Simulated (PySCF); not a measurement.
Zero-point energy (kcal/mol) of eight silicon and germanium compounds: PBE-D3(BJ) beside r2SCAN-D4, computed with PySCF for isolated molecules in the bases named; differences from unrounded values. The eight are the first of their class met in an unordered collection, after screening for sound electronic states; none was chosen by its value. Each level has its own optimised geometry.

| molecule | basis | r2SCAN-D4 |
|---|---|---|
| 3-chloro-1H-silole (C₄H₅ClSi), SMILES ClC1=C[SiH2]C=C1 | def2-SVP | 45.41 |
| CH7NSi3, SMILES [SiH3][Si@H]1N=C[SiH2]1 | def2-SVP | 44.17 |
| C₂H₇NOSi₂, SMILES CC1=N[SiH2]O[SiH2]1 | def2-SVP | 55.06 |
| C4H11FSi, SMILES CCC[C@@H](F)[SiH3] | def2-SVP | 87.07 |
| GeH₂ClBr, SMILES [Br][GeH2][Cl] | def2-SVP | 11.47 |
| C₂H₉ClSi₃, SMILES [Si@H]1(Cl)[SiH2]C[Si@H]1C | def2-SVP | 62.65 |
| FGeH7Si2, SMILES [SiH2](F)[SiH2][GeH3] | def2-SVP | 37.81 |
| C4H11NSi, SMILES CC/N=C(\C)[SiH3] | def2-SVP | 86.75 |

**Question.** Estimate the PBE-D3(BJ) values and say how PBE-D3(BJ) differs from r2SCAN-D4 over the set. (The exact figures need the calculation; the answer reports its results.)

**Answer.** 
| molecule | PBE-D3(BJ) | difference |
|---|---|---|
| 3-chloro-1H-silole (C₄H₅ClSi), SMILES ClC1=C[SiH2]C=C1 | 44.25 | -1.15 |
| CH7NSi3, SMILES [SiH3][Si@H]1N=C[SiH2]1 | 42.90 | -1.27 |
| C₂H₇NOSi₂, SMILES CC1=N[SiH2]O[SiH2]1 | 53.47 | -1.59 |
| C4H11FSi, SMILES CCC[C@@H](F)[SiH3] | 84.83 | -2.24 |
| GeH₂ClBr, SMILES [Br][GeH2][Cl] | 11.03 | -0.44 |
| C₂H₉ClSi₃, SMILES [Si@H]1(Cl)[SiH2]C[Si@H]1C | 61.06 | -1.59 |
| FGeH7Si2, SMILES [SiH2](F)[SiH2][GeH3] | 36.64 | -1.17 |
| C4H11NSi, SMILES CC/N=C(\C)[SiH3] | 84.42 | -2.32 |
PBE-D3(BJ) lies below r2SCAN-D4 in 8 and above it in 0 of the eight; the mean signed difference is -1.47 and the largest -2.32 kcal/mol.
